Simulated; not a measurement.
Calculated with an electronic-structure code (gas phase, PBE0-D4/def2-TZVP geometries, no zero-point term in ΔE). CCSD(T)/CBS adds triple-zeta CCSD(T) − MP2 to the extrapolated MP2 energy (def2 sets, frozen cores). This one scheme is used for every species. Functionals use def2-TZVPP. For Ge outer-core shells are correlated without core-valence functions, which leaves a few kJ/mol of doubt a bond. Scalar relativity is left out up to krypton. One conformer a species, not always the lowest.

`[OH][GeH]([F])[SH]` + CH₃OH → `C[O][GeH]([OH])[F]` + H₂S  (ligand exchange at a Ge–S bond)

Problem. Is it downhill or uphill in electronic energy at CCSD(T)/CBS, and by how much? (Best estimate.)

Solution. The calculation gave: Nearly level: ΔE = +0.6 kcal/mol.

Problem. What do these levels give: r2SCAN-D4, PBE0-D4, ωB97X-V, CCSD/def2-TZVPP, MP2/CBS(def2), CCSD/CBS(def2)? (Estimate.)

Solution. Computed: r2SCAN-D4 1.5, PBE0-D4 3.0, ωB97X-V 0.2, CCSD/def2-TZVPP -0.6, MP2/CBS(def2) 1.0, CCSD/CBS(def2) 0.3 kcal/mol.

Largest T1 diagnostic among the species: 0.012.

Wall-clock times of runs on species here (3 to 10 atoms): PBE0-D4/def2-TZVPP single point (4 runs), 0.25 to 4.6 s each; PBE0-D4/def2-TZVP vibrational analysis (3 runs), 2.9 s to 2.4 min each. They ran on 2 threads of AMD EPYC 7R13 or Arm Neoverse V1 (where recorded). Some hosts were shared with other jobs. The program was a development build.
